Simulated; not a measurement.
Q: All-electron atom: neutral darmstadtium in [Rn] 5f14 6d9 7s1 (a chosen configuration; the ground configuration is not known). Calculated with a radial shooting solver on a logarithmic mesh with Libxc functionals: Dirac Kohn-Sham, PBE, spin-unpolarised, spherical densities, finite nucleus; open shells fill j = l - 1/2 first; Fermi nuclear charge, rms radius 6.05 fm (estimated from 0.836 A^(1/3) + 0.57 fm).

Spin-orbit splittings of the eigenvalues, e(l+1/2) - e(l-1/2), with zeta = 2 splitting/(2l+1) and mean radii in bohr:

| shell | occ. | splitting (eV) | zeta (eV) | <r> j=l-1/2 | <r> j=l+1/2 |
|---|---|---|---|---|---|
| 2p | 6 | 9784 | 6523 | 0.03253 | 0.04556 |
| 3p | 6 | 2355 | 1570 | 0.1021 | 0.1253 |
| 3d | 10 | ? | ? | 0.1069 | 0.1133 |
| 4p | 6 | 665.7 | 443.8 | 0.2324 | 0.2750 |
| 4d | 10 | 109.6 | 43.86 | 0.2666 | 0.2781 |
| 4f | 14 | 32.00 | 9.143 | 0.2577 | 0.2630 |
| 5p | 6 | 187.3 | 124.9 | 0.4791 | 0.5640 |
| 5d | 10 | 26.81 | 10.72 | 0.5996 | 0.6257 |
| 5f | 14 | 5.355 | 1.530 | 0.7449 | 0.7636 |
| 6p | 6 | 36.45 | 24.30 | 1.052 | 1.299 |
| 6d | 9 | 2.396 | 0.9584 | 1.841 | 2.036 |

Estimate the 3d splitting.

A: 411.8 eV (zeta = 164.7 eV).

Time and hardware: the run behind this needed 0.25 s (wall time) on one thread (processor not recorded).
